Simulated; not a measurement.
**Relative stability**

Two isomers of CH3BClSi (charge -1), closed shell, relaxed at PBE0-D4/def2-TZVPD (vibrations not checked).

A:

```tsv
atom	x (Å)	y (Å)	z (Å)
Cl1	-1.7332	-1.6827	1.6399
B2	-0.9496	-1.0657	0.0932
C3	-0.2342	0.2184	0.0236
Si4	0.4715	0.6694	-1.5632
H5	-1.1027	-1.8366	-0.8156
H6	-0.1497	0.8495	0.9088
H7	1.1026	2.0421	-1.1770
```

B:

B1  (-0.507, 1.129, -0.210)
C2  (-0.005, -0.264, -0.115)
Si3  (1.133, -0.680, 1.213)
Cl4  (-0.578, -1.443, -1.343)
H5  (-1.276, 1.510, -1.063)
H6  (-0.127, 1.929, 0.612)
H7  (1.360, -2.182, 0.906)
(Å)

Program: an electronic-structure code. Basis: def2-TZVPPD. Cores are frozen in the correlated methods. B3LYP uses VWN-RPA correlation.

Question: Which structure is lower at CCSD(T), and by how much? (An estimate is asked for; the value comes from the calculation.)

Answer: Computed: A, by 35.58 kcal/mol (electronic energy, against the other). By their contacts, A is CH₃BClSi ([SiH][CH][BH][Cl]), total charge -1 and B is CH₃BClSi ([BH2][C]([SiH])[Cl]), total charge -1.

All methods give the same order:

| method | E(B) − E(A) (kcal/mol) |
| --- | --- |
| PBE-D4 | 33.14 |
| r2SCAN-D4 | 35.09 |
| PBE0-D4 | 34.88 |
| B3LYP-D4 | 34.00 |
| wB97M-V | 35.20 |
| HF | 38.03 |
| MP2 | 36.38 |
| CCSD | 36.24 |
| CCSD(T) | 35.58 |

The T1 diagnostic stays at or below 0.015.

Labels in which every atom is bracketed show which atoms are joined, not bond orders.

Run times: 12 timed runs behind this (inputs of 7 atoms) needed 2.5 to 92 s of wall time each (median 6 s), on 2 threads of Arm Neoverse V2 or Intel Xeon Platinum 8259CL. For example: PBE-D4/def2-TZVPPD (2 runs), 2.5 to 3.7 s each; CCSD(T)/def2-TZVPPD (2 runs), 65 to 92 s each. Each time covers all that its run computed. The hosts were shared, and the program was a development build.
